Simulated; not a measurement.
A relaxation, step by step

C3H3KN (charge +1), closed shell, PBE0-D4/def2-TZVP. Settings:

```yaml
hamiltonian: {xc: pbe0, dispersion: d4}
relax: {f_tol: 0.005, max_steps: 200}
```

Start:

```
8
angstrom
K -0.0533 0.7278 -4.4829
C -0.2261 -0.7484 1.4525
C 0.2194 0.3234 0.7589
C 0.1335 0.4060 -0.6619
N 0.0729 0.4902 -1.8318
H -0.6803 -1.6180 0.9531
H -0.1410 -0.7742 2.5494
H 0.6751 1.1933 1.2627
```

| step | energy less the last (meV) | largest force component (eV/Å) |
| --- | --- | --- |
| 1 | 63.0 | 2.558 |
| 2 | 2.0 | 0.217 |
| 3 | 0.2 | 0.042 |
| 4 (rejected trial) | 0.4 | 0.075 |
| 5 | 0.0 | 0.015 |
| 6 | 0.0 | 0.003 |

Step 2, positions (Å) and forces (eV/Å):

| atom | x | y | z | Fx | Fy | Fz |
| --- | --- | --- | --- | --- | --- | --- |
| K1 | -0.052 | 0.724 | -4.452 | 0.001 | 0.002 | -0.003 |
| C2 | -0.222 | -0.740 | 1.439 | 0.018 | 0.094 | -0.086 |
| C3 | 0.219 | 0.320 | 0.757 | -0.004 | -0.044 | 0.217 |
| C4 | 0.130 | 0.398 | -0.658 | -0.003 | -0.044 | 0.102 |
| N5 | 0.069 | 0.479 | -1.804 | -0.004 | 0.013 | -0.057 |
| H6 | -0.672 | -1.597 | 0.943 | 0.072 | 0.120 | 0.079 |
| H7 | -0.140 | -0.766 | 2.522 | -0.011 | -0.006 | -0.160 |
| H8 | 0.667 | 1.180 | 1.253 | -0.068 | -0.134 | -0.093 |

Step 3, positions (Å) and forces (eV/Å):

```csv
atom,x,y,z,Fx,Fy,Fz
K1,-0.050,0.725,-4.451,0.001,0.001,0.000
C2,-0.225,-0.736,1.438,0.042,-0.025,-0.018
C3,0.216,0.321,0.759,0.009,0.021,0.024
C4,0.128,0.396,-0.655,-0.006,-0.016,-0.005
N5,0.067,0.476,-1.802,-0.001,0.006,-0.005
H6,-0.667,-1.592,0.943,-0.021,0.005,0.006
H7,-0.138,-0.766,2.516,-0.018,0.000,0.006
H8,0.668,1.175,1.252,-0.005,0.010,-0.009
```

Step 5, positions (Å) and forces (eV/Å):

```
atom       x       y       z      Fx      Fy      Fz
  K1  -0.049   0.726  -4.446   0.000   0.002  -0.011
  C2  -0.221  -0.737   1.437  -0.001  -0.001   0.002
  C3   0.218   0.321   0.759   0.001   0.003  -0.001
  C4   0.128   0.394  -0.655  -0.001  -0.002  -0.005
  N5   0.066   0.475  -1.802   0.000   0.000   0.015
  H6  -0.669  -1.590   0.942   0.001   0.000   0.000
  H7  -0.140  -0.767   2.516  -0.001   0.000   0.000
  H8   0.667   1.178   1.249   0.000  -0.001  -0.001
```

Last step (6):

K1  (-0.049, 0.727, -4.449)
C2  (-0.221, -0.737, 1.437)
C3  (0.219, 0.321, 0.760)
C4  (0.128, 0.394, -0.655)
N5  (0.065, 0.474, -1.802)
H6  (-0.668, -1.590, 0.943)
H7  (-0.140, -0.767, 2.517)
H8  (0.667, 1.178, 1.250)
(Å)

The run took about 17 s on 4 CPU threads of an Arm Neoverse V1 (shared host).
